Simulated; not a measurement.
Ionisation ladder of mendelevium, from Md66+ to Md87+. Each ion is in the ground configuration listed by NIST, and IE = E(next ion) - E(this ion). Calculated with a radial shooting solver on a logarithmic mesh with Libxc functionals: Dirac Kohn-Sham, PBE, spin-unpolarised, spherical densities, finite nucleus; open shells fill j = l - 1/2 first; Fermi nuclear charge, rms radius 5.89 fm (estimated from 0.836 A^(1/3) + 0.57 fm).

| species | configuration | E (hartree) | IE, Delta-SCF (eV) | -e(HOMO) (eV) | HOMO | <r> HOMO (bohr) | IE, NIST (eV) | kind | error (eV) |
|---|---|---|---|---|---|---|---|---|---|
| Md66+ | [Ar] 3d10 4s2 4p5 | -31997.3060 | 4811.0 | 4768.7 | 4p3/2 | 0.273 | 4800 | theory | +11.0 |
| Md67+ | [Ar] 3d10 4s2 4p4 | -31820.5063 | 4895.6 | 4853.3 | 4p3/2 | 0.272 | 4890 | theory | +5.6 |
| Md68+ | [Ar] 3d10 4s2 4p3 | -31640.5952 | 4980.4 | 4938.0 | 4p3/2 | 0.271 | 4970 | theory | +10.4 |
| Md69+ | [Ar] 3d10 4s2 4p2 | -31457.5690 | 5606.3 | 5558.9 | 4p1/2 | 0.243 | 5580 | theory | +26.3 |
| Md70+ | [Ar] 3d10 4s2 4p1 | -31251.5396 | 5701.3 | 5653.8 | 4p1/2 | 0.242 | 5680 | theory | +21.3 |
| Md71+ | [Ar] 3d10 4s2 | -31042.0190 | 5964.5 | 5918.1 | 4s1/2 | 0.247 | 5930 | theory | +34.5 |
| Md72+ | [Ar] 3d10 4s1 | -30822.8289 | 6057.7 | 6011.0 | 4s1/2 | 0.246 | 6030 | theory | +27.7 |
| Md73+ | [Ar] 3d10 | -30600.2119 | 9440.2 | 9344.4 | 3d5/2 | 0.121 | 9430 | theory | +10.2 |
| Md74+ | [Ar] 3d9 | -30253.2916 | 9632.6 | 9536.2 | 3d5/2 | 0.120 | 9620 | theory | +12.6 |
| Md75+ | [Ar] 3d8 | -29899.2987 | 9826.5 | 9729.3 | 3d5/2 | 0.120 | 9810 | theory | +16.5 |
| Md76+ | [Ar] 3d7 | -29538.1812 | 10021.8 | 9923.9 | 3d5/2 | 0.119 | 10020 | theory | +1.8 |
| Md77+ | [Ar] 3d6 | -29169.8878 | 10218.4 | 10119.9 | 3d5/2 | 0.118 | 10220 | theory | -1.6 |
| Md78+ | [Ar] 3d5 | -28794.3683 | 10416.4 | 10317.2 | 3d5/2 | 0.118 | 10410 | theory | +6.4 |
| Md79+ | [Ar] 3d4 | -28411.5734 | 10943.8 | 10839.6 | 3d3/2 | 0.112 | 10930 | theory | +13.8 |
| Md80+ | [Ar] 3d3 | -28009.3968 | 11153.2 | 11048.2 | 3d3/2 | 0.111 | 11130 | theory | +23.2 |
| Md81+ | [Ar] 3d2 | -27599.5256 | 11363.9 | 11258.3 | 3d3/2 | 0.111 | 11350 | theory | +13.9 |
| Md82+ | [Ar] 3d1 | -27181.9101 | 11575.9 | 11469.7 | 3d3/2 | 0.110 | 11560 | theory | +15.9 |
| Md83+ | [Ar] | -26756.5024 | 12159.3 | 12069.2 | 3p3/2 | 0.129 | 12130 | theory | +29.3 |
| Md84+ | [Ne] 3s2 3p5 | -26309.6571 | 12339.6 | 12249.4 | 3p3/2 | 0.129 | 12310 | theory | +29.6 |
| Md85+ | [Ne] 3s2 3p4 | -25856.1839 | 12520.2 | 12429.9 | 3p3/2 | 0.128 | 12500 | theory | +20.2 |
| Md86+ | [Ne] 3s2 3p3 | -25396.0750 | 12700.8 | 12610.5 | 3p3/2 | 0.128 | 12680 | theory | +20.8 |
| Md87+ | [Ne] 3s2 3p2 | -24929.3309 | 14626.5 | 14521.6 | 3p1/2 | 0.111 | 14560 | theory | +66.5 |

Reference values: NIST Atomic Spectra Database (exp. = measured, semi-emp. = semi-empirical, theory = theoretical value adopted there). The ionisation energy per charge of the ion left behind rises most, in proportion, at Md73+ ([Ar] 3d10), from 82.982 to 127.57 eV. Spin polarisation and multiplet splitting are left out, so open shells lie too high by an amount that depends on their filling.

Beside tabulated values, note that spin-unpolarised runs miss the spin-polarisation part of the exchange energy of open shells.

Run times: 23 timed runs behind this needed 0.04 to 0.08 s of wall time each (median 0.06 s), on one thread (processor not recorded).
